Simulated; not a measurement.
`B[SiH2][SiH2]Cl` + `CN[SiH3]` → `BN(C)[SiH3]` + `[SiH3][SiH2]Cl` at 500 K and 1 bar (cleavage of the B–Si bond).

Program: an electronic-structure code. Geometries: PBE0-D4/def2-TZVP. ΔE: electronic, gas phase. CBS: MP2 limit from def2 TZ/QZ plus the TZ coupled-cluster correction, frozen cores. Each species was taken in one conformer, which may not be the lowest. Close contacts that the SMILES don't draw, and that count in the energies: Cl···B 2.28 Å in `B[SiH2][SiH2]Cl`.

```tsv
species	CCSD(T)/CBS energy (Eh)	H − E (kJ/mol)	S (J/(mol·K))
`B[SiH2][SiH2]Cl`	-1066.33921	197.1	419.3
`CN[SiH3]`	-386.04948	244.7	351.8
`BN(C)[SiH3]`	-411.47782	284.7	385.1
`[SiH3][SiH2]Cl`	-1040.97629	152.8	377.4
```

H − E and S are ideal-gas, rigid-rotor, harmonic terms from PBE0-D4/def2-TZVP, for one conformer and one mirror image of each species. 1 Eh = 2625.50 kJ/mol, R = 8.31446 J/(mol·K).

**Question.** By hand: ΔE, ΔH, ΔS and ΔG.

**Answer.** ΔE = (-411.47782) + (-1040.97629) − (-1066.33921) − (-386.04948) = -0.06542 Eh = -171.8 kJ/mol. Δ(H − E) = 284.7 + 152.8 − 197.1 − 244.7 = -4.3, so ΔH = -176.1 kJ/mol. ΔS = 385.1 + 377.4 − 419.3 − 351.8 = -8.6 J/(mol·K). ΔG = -176.1 − 500 × (-8.6)/1000 = -171.8 kJ/mol.

**Question.** By hand: the equilibrium constant, and the temperature at which ΔG would vanish if ΔH and ΔS stayed fixed.

**Answer.** log₁₀ K = −ΔG/(RT ln 10) = 17.9. ΔG = 0 at ΔH/ΔS = 20477 K, far beyond where these terms or the molecules hold.

The number of gas molecules stays the same, so ΔS is small and ΔH decides. A doubt of 5 kJ/mol in ΔE shifts log₁₀ K by 0.5 here. Other conformers and mirror images would add mixing entropy, several J/(mol·K) or more a flexible species. Modes under 60 cm⁻¹, often nearly free rotors, make the harmonic entropy too high. These are equilibria of isolated gas molecules and say nothing of rates. Largest T1 diagnostic: 0.012 (customary marks: 0.02 for closed shells, 0.045 for open ones).

Wall-clock times of runs on species here (8 to 12 atoms): PBE0-D4/def2-TZVP relaxation (4 runs), 17 to 78 s each; PBE0-D4/def2-TZVP vibrational analysis (4 runs), 69 s to 3.8 min each. They ran on 2 threads of Arm Neoverse V1 (where recorded). Some hosts were shared, so the times are rough. The program was a development build.
